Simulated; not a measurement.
Co2(CO)6(mu-MeCCtBu) (C₁₃H₁₂Co₂O₆), relaxed as a singlet with RKS r2SCAN-D4/def2-SVP, starting from the GFN2-xTB geometry. Force threshold 0.03 eV/Å.

The restricted singlet is unstable towards broken spin symmetry in Hartree–Fock (as tested in another run); at r2SCAN-D4/def2-SVP this wasn't settled.

Start:

```xyz
33

Co    1.727   -0.807    0.068
C     1.556   -2.169   -1.098
O     1.516   -3.026   -1.853
C     2.919   -1.111    1.388
O     3.713   -1.250    2.197
C     2.734    0.261   -0.931
O     3.406    0.932   -1.570
Co   -0.243   -1.338    1.339
C    -0.846   -2.693    0.308
O    -1.279   -3.554   -0.306
C    -1.740   -0.863    2.171
O    -2.684   -0.542    2.732
C     0.639   -1.935    2.790
O     1.127   -2.346    3.737
C     0.546    0.483    1.054
C     0.763    1.693    1.893
C    -0.072    0.102   -0.064
C    -0.924    0.690   -1.153
C    -2.341    0.913   -0.606
C    -0.993   -0.221   -2.380
C    -0.319    2.044   -1.553
H     1.305    2.444    1.317
H    -0.203    2.110    2.187
H     1.331    1.477    2.795
H    -2.950    1.407   -1.360
H    -2.809   -0.036   -0.354
H    -2.320    1.539    0.284
H    -0.002   -0.365   -2.806
H    -1.634    0.222   -3.139
H    -1.401   -1.194   -2.114
H    -0.317    2.730   -0.710
H    -0.909    2.483   -2.355
H     0.702    1.921   -1.907
```

```json
{"step": "1", "energy (eV)": "-101175.0964", "largest force component (eV/Å)": "0.998", "SCF passes": "35"}
{"step": "2", "energy (eV)": "-101175.2599", "largest force component (eV/Å)": "0.406", "SCF passes": "30"}
{"step": "3", "energy (eV)": "-101175.3101", "largest force component (eV/Å)": "0.395", "SCF passes": "27"}
{"step": "4", "energy (eV)": "-101175.3204", "largest force component (eV/Å)": "0.130", "SCF passes": "27"}
{"step": "5", "energy (eV)": "-101175.3244", "largest force component (eV/Å)": "0.054", "SCF passes": "26"}
{"step": "6", "energy (eV)": "-101175.3275", "largest force component (eV/Å)": "0.091", "SCF passes": "26"}
{"step": "7", "energy (eV)": "-101175.3290", "largest force component (eV/Å)": "0.051", "SCF passes": "26"}
{"step": "8", "energy (eV)": "-101175.3305", "largest force component (eV/Å)": "0.086", "SCF passes": "25"}
{"step": "9", "energy (eV)": "-101175.3319", "largest force component (eV/Å)": "0.101", "SCF passes": "25"}
{"step": "10", "energy (eV)": "-101175.3328", "largest force component (eV/Å)": "0.090", "SCF passes": "26"}
{"step": "11", "energy (eV)": "-101175.3334", "largest force component (eV/Å)": "0.070", "SCF passes": "26"}
{"step": "12", "energy (eV)": "-101175.3337", "largest force component (eV/Å)": "0.034", "SCF passes": "28"}
{"step": "13", "energy (eV)": "-101175.3338", "largest force component (eV/Å)": "0.010", "SCF passes": "28"}
```

Force components are those of the run's own axes.

End:

```xyz
33

Co    1.722   -0.727    0.088
C     1.634   -2.241   -0.855
O     1.565   -3.223   -1.449
C     2.993   -0.929    1.342
O     3.810   -1.004    2.146
C     2.572    0.303   -1.050
O     3.152    0.957   -1.799
Co   -0.310   -1.275    1.316
C    -1.122   -2.531    0.320
O    -1.689   -3.316   -0.298
C    -1.648   -0.652    2.268
O    -2.507   -0.224    2.902
C     0.591   -2.152    2.584
O     1.177   -2.725    3.389
C     0.552    0.477    1.093
C     0.784    1.632    1.991
C    -0.054    0.108   -0.058
C    -0.889    0.669   -1.179
C    -2.342    0.801   -0.685
C    -0.845   -0.239   -2.413
C    -0.355    2.068   -1.537
H     1.328    2.428    1.454
H    -0.175    2.056    2.336
H     1.374    1.356    2.878
H    -2.958    1.283   -1.460
H    -2.776   -0.186   -0.463
H    -2.400    1.414    0.229
H     0.178   -0.310   -2.813
H    -1.497    0.160   -3.206
H    -1.188   -1.257   -2.171
H    -0.403    2.745   -0.669
H    -0.963    2.507   -2.345
H     0.687    2.026   -1.887
```

By distances, no bond broke or formed. The bond that changes most is Co8–C17, from 2.02 to 1.97 Å (atoms count from 1).

No frequencies were taken in this run, so the end may be a saddle point.

It took 81 s on 2 threads of AMD EPYC 7R13 on a shared host and a share (18 GiB) of an NVIDIA H100 80GB HBM3, peak host memory 1.1 GiB.
